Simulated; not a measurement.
Reactions of `C=C=C(F)N[SiH3]`.

Computed with an electronic-structure code on PBE0-D4/def2-TZVP structures; ΔE is electronic, products minus reactants. CBS: MP2 limit from def2 TZ/QZ plus the TZ coupled-cluster correction, frozen cores. This one scheme is used for every species. Functionals use def2-TZVPP. Each species was taken in one conformer, which may not be the lowest.

```
                                                           reaction  CCSD(T)/CBS(def2) (kJ/mol)
                 `C=C=C(F)N[SiH3]` + HCl → `C=C=C(F)Cl` + `N[SiH3]`                          35
                            `C=C=C(F)N[SiH3]` → `C=N/C([SiH3])=C\F`                          17
      `C=C=C(F)N[SiH3]` + `N=C(F)F` → `FC(F)=N[SiH3]` + `C=C=C(N)F`                           ?
                               `C=C=C(F)N[SiH3]` → `F[SiH2]C1C=NC1`                        -185
                  `C=C=C(F)N[SiH3]` + NH₃ → `C=C=C(N)F` + `N[SiH3]`                          10
`C=C=C(F)N[SiH3]` + `O[SiH](O)S` → `O[SiH](O)S[SiH3]` + `C=C=C(N)F`                         -14
        `C=C=C(F)N[SiH3]` + `C#CC=S` → `[SiH3]C#CC=S` + `C=C=C(N)F`                           ?
```

**Question.** Fill in the missing values. (An estimate is asked.)

**Answer.** The program gave: `C=C=C(F)N[SiH3]` + `N=C(F)F` → `FC(F)=N[SiH3]` + `C=C=C(N)F`: +1.6 kJ/mol; `C=C=C(F)N[SiH3]` + `C#CC=S` → `[SiH3]C#CC=S` + `C=C=C(N)F`: +11.2 kJ/mol.

Largest T1 diagnostic: 0.016, for `C#CC=S`.

Wall times of runs on species here (2 to 12 atoms): PBE0-D4/def2-TZVPP single point (14 runs), 0.2 to 4.1 s each; PBE0-D4/def2-TZVP relaxation (14 runs), 0.65 to 66 s each; PBE0-D4/def2-TZVP vibrational analysis (11 runs), 1.5 s to 2.9 min each; CCSD(T)/def2-TZVPP single point (14 runs), 0.25 s to 6 min each. They ran on 2 to 4 threads of various AMD EPYC and Arm Neoverse processors (where recorded). Some hosts were shared, and the program was a development build.
